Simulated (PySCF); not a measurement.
C7H14O2S.
Atom-mapped SMILES: `[CH3:1][CH2:2][C@@H:3]1[CH2:4][CH2:5][CH2:6][S:7](=[O:8])(=[O:9])[CH2:10]1`

Definitions: NICS(0) = −σiso at the ring centroid; NICS(1) = −σiso and NICS(1)zz = −σzz at ±1 Å along the ring normal z. Level: GIAO PBE0/pcSseg-1 (PySCF, non-relativistic, gas phase) on the GFN2-xTB geometry, one conformer.

Ring bond lengths (Å), with Mayer bond orders in brackets: C3–C4 1.533 (1.01), C4–C5 1.528 (1.04), C5–C6 1.515 (1.01), C6–S7 1.816 (0.87), S7–C10 1.814 (0.87), C10–C3 1.518 (0.97).

Task: What do the NICS probes read (ppm)?

Result: 
```tsv
ring	type	NICS(0)	NICS(1), two faces	NICS(1)zz, two faces	rms pucker (Å)	centre to ring atoms, mean (Å)
C3–C4–C5–C6–S7–C10	6-membered ring with S; formal bonds all single	-3.2	-2.3 / -2.7	2.6 / 3.5	0.28	1.55
```

Task: What do they say, and how far can they be read as aromaticity?

Result: 
- C3–C4–C5–C6–S7–C10: mean NICS(1)zz 3.0 ppm, deshielded. C3, C4, C5, C6, S7, C10 have four or more neighbours, and the NICS criterion for π rings isn't applied.

Task: At the second NICS(1) probe listed for ring C3–C4–C5–C6–S7–C10, 1 Å off the ring, what do the in-plane components average?

Result: The isotropic value is a third of the trace: (3 × -2.7 − (3.5))/2 = -5.8 ppm.

Timing: the PBE0/pcSseg-1 NMR shielding run behind this (24 atoms in its input) took 65 s of wall time on one thread of Arm Neoverse V1, with a peak memory of 1.2 GiB. The host was shared with other jobs.
